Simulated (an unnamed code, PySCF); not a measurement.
C2H7BrO2Si (SMILES CO[SiH](Br)OC), singlet, at a GFN2-xTB geometry. Base run: CASSCF(2,2)/STO-3G in PySCF.

The PySCF input:
```python
from pyscf import gto, scf, mcscf
import numpy

mol = gto.Mole()
mol.atom = '''
    Si    0.05711545   -0.75707196    0.27133415
    Br   -0.07415093    1.44681960    0.30293478
    O     1.28746466   -1.22297648   -0.63933442
    C     2.62810409   -0.87410608   -0.49672320
    O    -1.18134659   -1.37153007   -0.53414486
    C    -2.53715988   -1.18491092   -0.27664487
    H     0.14019722   -1.14822992    1.66886136
    H     3.16735569   -1.25640442   -1.36268850
    H     2.74798565    0.21147330   -0.44695138
    H     3.04403312   -1.31445975    0.41235473
    H    -2.81883581   -1.66724095    0.66215618
    H    -2.78146361   -0.12124534   -0.21135607
    H    -3.09821575   -1.63341708   -1.09572895
'''
mol.basis = 'sto-3g'
mol.verbose = 4
mol.build()

mf = scf.RHF(mol)
mf.kernel()
mc = mcscf.CASSCF(mf, 2, 2)
mc.fix_spin_(ss=0.0)
mc.kernel()
occ = numpy.linalg.eigvalsh(mc.fcisolver.make_rdm1(mc.ci, mc.ncas, mc.nelecas))[::-1]
ss = mc.fcisolver.spin_square(mc.ci, mc.ncas, mc.nelecas)[0]
print('natural occupations', occ.round(4), ' <S^2>', round(ss, 4))
```

Programs used: unnamed code, PySCF; a row that names a program was run with it.

Each row names what was changed in the base input (with any setting that the change needs).

```csv
change,ΔE vs base (kcal/mol),natural occupations,<S^2> of the state
base,0.000,1.98 0.02,0.00
state_average = 2 states,___,-,-
"code = unnamed; correction = SC-NEVPT2, all electrons",___,-,-
correction = SC-NEVPT2,-126.5,1.98 0.02,0.00
"active space = 4 electrons, 5 orbitals",-5.50,1.99 1.98 0.02 0.01 0.00,0.00
solver = newton,0.000,1.98 0.02,0.00
orbitals = fixed (CASCI),9.29,2.00 0.00,0.00
conv_tol = 1e-5,0.001,1.98 0.02,0.00
"active space = 6 electrons, 8 orbitals",-14.15,1.99 1.98 1.97 0.03 0.01 0.01 0.00 0.00,0.00
orbitals = fixed (CASCI); correction = SC-NEVPT2,___,2.00 0.00,0.00
"active space = 4 electrons, 4 orbitals",-5.17,1.99 1.98 0.03 0.01,0.00
```

Task: Complete the blanks.

Result: 
- state_average = 2 states, ΔE vs base (kcal/mol): 14.04
- code = unnamed; correction = SC-NEVPT2, all electrons, ΔE vs base (kcal/mol): -124.7
- orbitals = fixed (CASCI); correction = SC-NEVPT2, ΔE vs base (kcal/mol): -123.3

Active orbitals are taken around the Fermi level unless the row says otherwise; CASSCF can end in different local minima, and two programs can end on different orbitals. State-averaged rows give the lowest state.
